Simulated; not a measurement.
Ra XIII, configuration [Xe] 4f14 5d8.

Method: scalar-relativistic Kohn-Sham, PBE, spin-polarised, spherical densities, finite nucleus; open shells are filled with parallel spins first (spin-orbit coupling, left out, can overturn this in heavy ions); Fermi nuclear charge, rms radius 5.7211 fm; computed with a radial shooting solver on a logarithmic mesh with Libxc functionals.

Energy parts (eV):
part                       energy
total                  -678179.42
kinetic                 783315.48
electron-nucleus      -1690660.76
Hartree                 240854.12
exchange-correlation    -11688.26

Orbitals (lengths in bohr, moments of r in powers of bohr; r(max) is where P^2 peaks):
| orbital | occ. | eigenvalue (eV) | <1/r> | <r> | r(max) |
|---|---|---|---|---|---|
| 1s up | 1 | -104312.7 | 113.5 | 0.01457 | 0.008785 |
| 1s down | 1 | -104312.7 | 113.5 | 0.01457 | 0.008785 |
| 2s up | 1 | -19328.66 | 26.72 | 0.06121 | 0.05166 |
| 2s down | 1 | -19328.29 | 26.72 | 0.06121 | 0.05166 |
| 2p up | 3 | -16325.36 | 22.83 | 0.05639 | 0.04364 |
| 2p down | 3 | -16325.05 | 22.83 | 0.05639 | 0.04364 |
| 3s up | 1 | -4936.750 | 9.883 | 0.1578 | 0.1459 |
| 3s down | 1 | -4936.591 | 9.883 | 0.1578 | 0.1459 |
| 3p up | 3 | -4092.473 | 8.775 | 0.1611 | 0.1475 |
| 3p down | 3 | -4092.298 | 8.775 | 0.1611 | 0.1475 |
| 3d up | 5 | -3307.486 | 8.182 | 0.1463 | 0.1204 |
| 3d down | 5 | -3307.201 | 8.182 | 0.1463 | 0.1204 |
| 4s up | 1 | -1352.179 | 4.297 | 0.3437 | 0.3258 |
| 4s down | 1 | -1351.830 | 4.296 | 0.3437 | 0.3259 |
| 4p up | 3 | -1075.511 | 3.820 | 0.3683 | 0.3461 |
| 4p down | 3 | -1075.188 | 3.819 | 0.3683 | 0.3462 |
| 4d up | 5 | -779.4222 | 3.449 | 0.3835 | 0.3499 |
| 4d down | 5 | -779.0422 | 3.449 | 0.3835 | 0.3500 |
| 4f up | 7 | -459.4512 | 3.096 | 0.3860 | 0.3075 |
| 4f down | 7 | -459.0167 | 3.098 | 0.3857 | 0.3075 |
| 5s up | 1 | -424.1388 | 1.915 | 0.7231 | 0.6857 |
| 5s down | 1 | -422.3187 | 1.920 | 0.7221 | 0.6847 |
| 5p up | 3 | -339.4394 | 1.674 | 0.8062 | 0.7583 |
| 5p down | 3 | -337.3481 | 1.677 | 0.8055 | 0.7572 |
| 5d up | 5 | -244.4015 | 1.411 | 0.9314 | 0.8583 |
| 5d down | 3 | -242.2143 | 1.411 | 0.9321 | 0.8574 |

The highest occupied level is 5d down at -242.21 eV. For comparison, the ionisation energy in NIST's Atomic Spectra Database is 250 eV (theoretical). In exact Kohn-Sham theory the highest level is minus the ionisation energy, but local and semilocal functionals leave it too shallow, through self-interaction and a potential that decays too fast; potentials with the right tail come closer. Summed over all electrons, <r^2> = 19.20 bohr^2, which gives a Langevin (diamagnetic) susceptibility term of -15.2 x 10^-6 cm^3/mol. The spin density at the nucleus is -26.81 e/bohr^3 (1s -0.63, 2s -6.07, 3s 0.32, 4s 6.19, 5s -26.61). Spin moment in Bohr magnetons: 2. The density falls to 0.001 e/bohr^3 at r = 2.17 bohr. The electron density at the nucleus is 4.847e+06 e/bohr^3 (large components only).

Cost: the calculation behind this needed 0.27 s on one thread (processor not recorded).
